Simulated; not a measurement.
Task: Bh, configuration [Rn] 5f14 6d4 7s2 7d1 (not the ground configuration). All-electron calculation, Dirac Kohn-Sham, LDA (Slater exchange, Perdew-Wang correlation), spin-unpolarised, spherical densities, finite nucleus; open shells are shared between the two j in proportion to 2j + 1; Fermi nuclear charge, rms radius 5.97 fm (estimated from 0.836 A^(1/3) + 0.57 fm). Program: a radial shooting solver on a logarithmic mesh with Libxc functionals. Some entries of the table are withheld. Estimate them.

| orbital | occ. | eigenvalue (hartree) | r(max) (bohr) | <r> (bohr) |
|---|---|---|---|---|
| 1s1/2 | 2 | -6215.556 | 0.005951 | (1) |
| 2s1/2 | 2 | -1235.423 | 0.03782 | 0.04397 |
| 2p1/2 | 2 | -1201.230 | 0.02539 | 0.03456 |
| 2p3/2 | 4 | -893.2182 | 0.03653 | 0.04706 |
| 3s1/2 | 2 | -326.5984 | 0.1081 | 0.1158 |
| 3p1/2 | 2 | -310.0926 | 0.09878 | 0.1075 |
| 3p3/2 | 4 | -236.4162 | 0.1205 | 0.1298 |
| 3d3/2 | 4 | -210.3915 | (2) | 0.1109 |
| 3d5/2 | 6 | -197.0804 | (3) | 0.1171 |
| 4s1/2 | 2 | -90.72395 | 0.2394 | 0.2488 |
| 4p1/2 | 2 | -82.78665 | 0.2338 | 0.2447 |
| 4p3/2 | 4 | -62.18332 | 0.2741 | 0.2862 |
| 4d3/2 | 4 | (4) | 0.2602 | 0.2782 |
| 4d5/2 | 6 | (5) | 0.2709 | 0.2895 |
| 4f5/2 | 6 | -29.81544 | 0.2228 | 0.2696 |
| 4f7/2 | 8 | -28.81058 | 0.2274 | 0.2750 |
| 5s1/2 | 2 | -22.42855 | 0.4802 | (6) |
| 5p1/2 | 2 | -18.97892 | 0.4863 | 0.5075 |
| 5p3/2 | 4 | -13.28222 | 0.5641 | 0.5920 |
| 5d3/2 | 4 | -8.24106 | 0.5882 | 0.6344 |
| 5d5/2 | 6 | -7.41645 | 0.6113 | 0.6614 |
| 6s1/2 | 2 | -3.80799 | 0.9779 | 1.055 |
| 6p1/2 | 2 | -2.66618 | (7) | 1.145 |
| 5f5/2 | 6 | -1.64080 | 0.6809 | 0.8213 |
| 6p3/2 | 4 | -1.63947 | (8) | 1.397 |
| 5f7/2 | 8 | -1.49017 | 0.6951 | 0.8435 |
| 7s1/2 | 2 | -0.45015 | 2.362 | 2.702 |
| 6d3/2 | 1.6 | -0.42123 | 1.581 | 1.970 |
| 6d5/2 | 2.4 | -0.35230 | 1.682 | 2.118 |
| 7d3/2 | 0.4 | -0.02760 | (9) | 10.12 |
| 7d5/2 | 0.6 | -0.02625 | (10) | 10.50 |

Result: 
(1) 1s1/2 <r> (bohr): 0.01071
(2) 3d3/2 r(max) (bohr): 0.09140
(3) 3d5/2 r(max) (bohr): 0.09685
(4) 4d3/2 eigenvalue (hartree): -49.71922
(5) 4d5/2 eigenvalue (hartree): -46.23444
(6) 5s1/2 <r> (bohr): 0.4970
(7) 6p1/2 r(max) (bohr): 1.039
(8) 6p3/2 r(max) (bohr): 1.245
(9) 7d3/2 r(max) (bohr): 8.832
(10) 7d5/2 r(max) (bohr): 9.208

Cost: the run behind this took 0.22 s of wall time on one thread (processor not recorded).
